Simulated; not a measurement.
Question: Es+, 98 electrons, occupied as [Rn] 5f10 7s2 (not the ground configuration). All-electron calculation, scalar-relativistic Kohn-Sham, BLYP, spin-polarised, spherical densities, finite nucleus; open shells are filled with parallel spins first (spin-orbit coupling, left out, can overturn this in heavy ions); Fermi nuclear charge, rms radius 5.85 fm (estimated from 0.836 A^(1/3) + 0.57 fm). Program: a radial shooting solver on a logarithmic mesh with Libxc functionals. Some entries of the table are withheld. Estimate them.

orbital,occ.,eigenvalue (eV),<1/r> (bohr^-1)
1s down,1,-139011.0,140.8
1s up,1,-139011.0,140.8
2s up,1,-26763.51,33.26
2s down,1,-26763.49,33.26
2p up,3,-21618.68,26.56
2p down,3,-21618.66,26.56
3s up,1,-6922.419,12.16
3s down,1,-6921.855,12.17
3p up,3,-5517.973,10.31
3p down,3,-5517.374,10.31
3d up,5,-4432.779,9.474
3d down,5,-4432.305,9.475
4s up,1,-1845.563,5.332
4s down,1,-1845.202,5.331
4p up,3,-1388.091,4.593
4p down,3,-1387.791,4.593
4d up,5,-974.8720,4.144
4d down,5,-974.5363,4.144
4f up,7,-554.3597,3.806
4f down,7,-553.8227,3.806
5s up,1,-432.6329,2.461
5s down,1,-430.9306,2.466
5p up,3,-286.4511,2.095
5p down,3,-284.2887,2.100
5d up,5,-145.7361,1.760
5d down,5,-143.2511,1.763
6s up,1,-70.6894,(1)
6s down,1,-68.6154,(2)
6p up,3,-36.0049,(3)
6p down,3,-34.5812,(4)
5f up,7,-17.7922,1.214
5f down,3,-15.4559,1.200
7s up,1,(5),0.3763
7s down,1,(6),0.3713

Answer: 
(1) 6s up <1/r> (bohr^-1): 1.053
(2) 6s down <1/r> (bohr^-1): 1.046
(3) 6p up <1/r> (bohr^-1): 0.8167
(4) 6p down <1/r> (bohr^-1): 0.8055
(5) 7s up eigenvalue (eV): -10.9558
(6) 7s down eigenvalue (eV): -10.7482

Timing: the run behind this took 0.35 s of wall time on one thread (processor not recorded).
